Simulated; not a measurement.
All-electron atom: the plutonium ion Pu3+ in [Xe] 4f14 5d10 5f5.25 6s1.75 6p6 (fractional occupations, a model configuration).

Method: scalar-relativistic Kohn-Sham, r2SCAN, spin-unpolarised, spherical densities, finite nucleus; meta-GGA in the generalised Kohn-Sham scheme; Fermi nuclear charge, rms radius 5.8948 fm; computed with a radial shooting solver on a logarithmic mesh with Libxc functionals.

Energy parts (eV):
total: -804116.71
kinetic: 953028.13
electron-nucleus: -2039874.32
Hartree: 296065.91
exchange-correlation: -13336.42

Orbitals (lengths in bohr, moments of r in powers of bohr; <r^-3> diverges for s and p1/2):
[
 {"orbital": "1s", "occ.": "2", "eigenvalue (eV)": "-122338.1", "<r^-3>": "-", "<r>": "0.01322", "<1/r>": "127.4", "<r^2>": "0.0002464"},
 {"orbital": "2s", "occ.": "2", "eigenvalue (eV)": "-23123.26", "<r^-3>": "-", "<r>": "0.05548", "<1/r>": "30.08", "<r^2>": "0.003668"},
 {"orbital": "2p", "occ.": "6", "eigenvalue (eV)": "-19078.64", "<r^-3>": "52100", "<r>": "0.05199", "<1/r>": "24.83", "<r^2>": "0.003317"},
 {"orbital": "3s", "occ.": "2", "eigenvalue (eV)": "-5913.866", "<r^-3>": "-", "<r>": "0.1431", "<1/r>": "11.08", "<r^2>": "0.02347"},
 {"orbital": "3p", "occ.": "6", "eigenvalue (eV)": "-4792.963", "<r^-3>": "12770", "<r>": "0.1478", "<1/r>": "9.607", "<r^2>": "0.02538"},
 {"orbital": "3d", "occ.": "10", "eigenvalue (eV)": "-3847.321", "<r^-3>": "1387", "<r>": "0.1347", "<1/r>": "8.880", "<r^2>": "0.02120"},
 {"orbital": "4s", "occ.": "2", "eigenvalue (eV)": "-1553.942", "<r^-3>": "-", "<r>": "0.3092", "<1/r>": "4.836", "<r^2>": "0.1078"},
 {"orbital": "4p", "occ.": "6", "eigenvalue (eV)": "-1186.801", "<r^-3>": "3396", "<r>": "0.3336", "<1/r>": "4.239", "<r^2>": "0.1263"},
 {"orbital": "4d", "occ.": "10", "eigenvalue (eV)": "-825.6066", "<r^-3>": "338.2", "<r>": "0.3460", "<1/r>": "3.826", "<r^2>": "0.1377"},
 {"orbital": "4f", "occ.": "14", "eigenvalue (eV)": "-447.4923", "<r^-3>": "76.12", "<r>": "0.3405", "<1/r>": "3.482", "<r^2>": "0.1354"},
 {"orbital": "5s", "occ.": "2", "eigenvalue (eV)": "-369.0385", "<r^-3>": "-", "<r>": "0.6412", "<1/r>": "2.186", "<r^2>": "0.4592"},
 {"orbital": "5p", "occ.": "6", "eigenvalue (eV)": "-254.6532", "<r^-3>": "813.8", "<r>": "0.7214", "<1/r>": "1.886", "<r^2>": "0.5838"},
 {"orbital": "5d", "occ.": "10", "eigenvalue (eV)": "-135.3629", "<r^-3>": "67.14", "<r>": "0.8422", "<1/r>": "1.573", "<r^2>": "0.8056"},
 {"orbital": "6s", "occ.": "1.75", "eigenvalue (eV)": "-76.2940", "<r^-3>": "-", "<r>": "1.408", "<1/r>": "0.9373", "<r^2>": "2.212"},
 {"orbital": "6p", "occ.": "6", "eigenvalue (eV)": "-48.3934", "<r^-3>": "135.2", "<r>": "1.710", "<1/r>": "0.7534", "<r^2>": "3.270"},
 {"orbital": "5f", "occ.": "5.25", "eigenvalue (eV)": "-27.8947", "<r^-3>": "7.186", "<r>": "1.292", "<1/r>": "1.026", "<r^2>": "2.020"},
 {"orbital": "6d", "occ.": "0", "eigenvalue (eV)": "-22.2130", "<r^-3>": "6.958", "<r>": "2.435", "<1/r>": "0.5200", "<r^2>": "6.726"},
 {"orbital": "7s", "occ.": "0", "eigenvalue (eV)": "-21.4101", "<r^-3>": "-", "<r>": "3.203", "<1/r>": "0.3990", "<r^2>": "11.41"}
]

The highest occupied level is 5f at -27.895 eV. The density falls to 0.001 e/bohr^3 at r = 3.51 bohr.

The calculation behind this took 0.23 s of wall time on one thread (processor not recorded).
